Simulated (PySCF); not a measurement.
2-pyrimidin-2-yl-1,3-thiazole (C₇H₅N₃S), SMILES n1cccnc1-c1sccn1. Atoms are numbered in the order given.

```xyz
16

C     -0.1152    -3.3780     0.0000
C      1.1389    -2.7608     0.0000
N      1.2848    -1.4377     0.0000
C      0.1605    -0.7116     0.0000
C      0.2758     0.7559     0.0000
N      1.3839     1.4443     0.0000
C      1.1327     2.7844     0.0000
C     -0.1973     3.1384     0.0000
S     -1.1891     1.7285     0.0000
N     -1.0896    -1.2014     0.0000
C     -1.2216    -2.5252     0.0000
H     -0.2240    -4.4636     0.0000
H      2.0591    -3.3571     0.0000
H      1.9643     3.4915     0.0000
H     -0.6267     4.1388     0.0000
H     -2.2436    -2.9215     0.0000
```
Charge 0, spin multiplicity 1.

The structure is a stationary point at B3LYP-D3(BJ)/def2-SVP. Other conformers were not sampled.

Calculation: PySCF with PBE/def2-SVP.

ESP charges are fitted to the potential on shells at 1.4 to 2.0 van der Waals radii. Atomic charges (e):

| atom | Mulliken | ESP fit | meta-Löwdin | IAO | Löwdin |
|---|---|---|---|---|---|
| C1 | -0.04 | -0.75 | -0.15 | -0.20 | … |
| C2 | 0.07 | 0.65 | 0.04 | 0.01 | … |
| N3 | -0.04 | -0.78 | -0.23 | -0.25 | -0.05 |
| C4 | -0.01 | 0.92 | 0.19 | 0.22 | -0.01 |
| C5 | -0.14 | 0.09 | -0.01 | -0.03 | … |
| N6 | -0.05 | -0.38 | -0.21 | -0.23 | … |
| C7 | 0.07 | 0.13 | -0.04 | -0.06 | -0.04 |
| C8 | -0.09 | -0.29 | -0.25 | -0.32 | -0.20 |
| S9 | 0.15 | 0.04 | 0.27 | 0.34 | 0.45 |
| N10 | -0.09 | -0.77 | -0.26 | -0.28 | -0.08 |
| C11 | 0.07 | 0.59 | 0.03 | 0.01 | … |
| H12 | 0.01 | 0.23 | 0.12 | 0.16 | 0.04 |
| H13 | 0.02 | 0.01 | 0.11 | 0.15 | … |
| H14 | 0.01 | 0.10 | 0.12 | 0.16 | … |
| H15 | 0.04 | 0.19 | 0.13 | 0.17 | 0.03 |
| H16 | 0.02 | 0.03 | 0.11 | 0.15 | … |

Q: Fill in the missing entries. (An estimate is asked for; the answer gives what the named calculation found.)

A: 
- C1, Löwdin: -0.07
- C2, Löwdin: 0.04
- C5, Löwdin: -0.17
- N6, Löwdin: -0.07
- C11, Löwdin: 0.04
- H13, Löwdin: 0.03
- H14, Löwdin: 0.03
- H16, Löwdin: 0.03

Computed Mayer and Wiberg (Löwdin basis) orders of the bonds:
```csv
bond,Mayer,Wiberg
C1–C2,1.37,1.45
C2–N3,1.53,1.62
N3–C4,1.55,1.55
C4–C5,0.99,1.12
C5–N6,1.73,1.73
N6–C7,1.36,1.45
C7–C8,1.50,1.63
C5–S9,1.12,1.26
C8–S9,1.19,1.36
C4–N10,1.58,1.53
C1–C11,1.37,1.46
N10–C11,1.54,1.62
C1–H12,0.96,0.93
C2–H13,0.97,0.93
C7–H14,0.98,0.94
C8–H15,0.96,0.96
C11–H16,0.97,0.93
```
